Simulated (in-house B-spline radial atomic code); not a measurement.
# Ionising Cm with different functionals

Computed with a radial B-spline atomic code at the basis-set limit: four-component Dirac-Coulomb Hamiltonian, Fermi nucleus of rms radius 5.81532 fm, spin-restricted, spherical fractional occupations for the functionals. The ionisation energy is the difference of two self-consistent energies, [Rn] 5f7 6d1 7s2 → [Rn] 5f7 7s2, without Breit or QED terms; ε is the level of the shell that loses the electron (mean over j). The electron is taken from both j subshells in proportion to 2j + 1, so the result is a j average, not the step between ground levels.

Hybrids are left out here: with spherical fractional occupations of an open shell their exact exchange keeps a self-interaction that integer-occupation calculations don't have.

```json
{"method": "LDA VWN5", "rung": "LDA", "ΔSCF (eV)": "5.45", "-ε(6d) (eV)": "2.22"}
{"method": "relativistic LDA", "rung": "LDA", "ΔSCF (eV)": "5.47", "-ε(6d) (eV)": "2.24"}
{"method": "LDA PW92", "rung": "LDA", "ΔSCF (eV)": "5.45", "-ε(6d) (eV)": "2.22"}
{"method": "LDA exchange-only", "rung": "LDA", "ΔSCF (eV)": "4.40", "-ε(6d) (eV)": "1.30"}
{"method": "PBE", "rung": "GGA", "ΔSCF (eV)": "5.23", "-ε(6d) (eV)": "2.04"}
{"method": "PBEsol", "rung": "GGA", "ΔSCF (eV)": "5.27", "-ε(6d) (eV)": "2.07"}
{"method": "BLYP", "rung": "GGA", "ΔSCF (eV)": "5.10", "-ε(6d) (eV)": "1.91"}
{"method": "RPBE", "rung": "GGA", "ΔSCF (eV)": "5.15", "-ε(6d) (eV)": "1.99"}
{"method": "PW91", "rung": "GGA", "ΔSCF (eV)": "?", "-ε(6d) (eV)": "?"}
{"method": "BP86", "rung": "GGA", "ΔSCF (eV)": "?", "-ε(6d) (eV)": "?"}
{"method": "AM05", "rung": "GGA", "ΔSCF (eV)": "5.22", "-ε(6d) (eV)": "2.01"}
{"method": "OLYP", "rung": "GGA", "ΔSCF (eV)": "4.97", "-ε(6d) (eV)": "1.80"}
```

Problem. What does PW91 give?

Solution. ΔSCF 5.29 eV, and -ε(6d) = 2.09 eV.

Problem. What does BP86 give?

Solution. ΔSCF 5.38 eV, and -ε(6d) = 2.18 eV.

Problem. How do they compare with the NIST value?

Solution. NIST lists 5.992 eV (measured, ground level to ground level). Errors run from -1.60 to -0.52 eV. The correlated functionals all miss on the same side by more than they spread, so the cause is common to them (Breit-QED terms, spin polarisation, the choice among j levels, multiplet and fine-structure energies, or a listed next ion that isn't the cheapest removal here) and closeness doesn't rank the functionals.

Run times: 12 timed runs behind this took 3.6 to 4.1 s of wall time each (median 3.7 s), on one thread (processor not recorded).
